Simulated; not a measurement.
Values are calculated unless marked as measured or tabulated.
Np LI, configuration [Kr] 4d7 (the NIST ground configuration). Code: a radial shooting solver on a logarithmic mesh with Libxc functionals. Model: scalar-relativistic Kohn-Sham, PBE, spin-polarised, spherical densities, finite nucleus; open shells are filled with parallel spins first (spin-orbit coupling, left out, can overturn this in heavy ions); Fermi nuclear charge, rms radius 5.7436 fm. Some entries of the table are withheld. Estimate them.

orbital,occ.,eigenvalue (eV),r(max) (bohr)
1s up,1,-121514.2,0.007973
1s down,1,-121514.1,0.007973
2s up,1,-24841.32,0.04752
2s down,1,-24836.91,0.04751
2p up,3,-21003.33,0.04071
2p down,3,-20999.53,0.04070
3s up,1,-8099.565,0.1341
3s down,1,-8097.399,0.1341
3p up,3,-7030.004,0.1368
3p down,3,-7027.594,0.1368
3d up,5,(1),0.1117
3d down,5,(2),0.1118
4s up,1,-3632.667,0.2876
4s down,1,-3622.590,0.2875
4p up,3,-3247.204,0.3031
4p down,3,-3237.356,0.3031
4d up,5,-2892.984,0.2986
4d down,2,-2883.071,0.2986

Answer. 
(1) 3d up eigenvalue (eV): -6134.444
(2) 3d down eigenvalue (eV): -6130.734

Cost: the calculation behind this needed 0.17 s of wall time on one thread (processor not recorded).
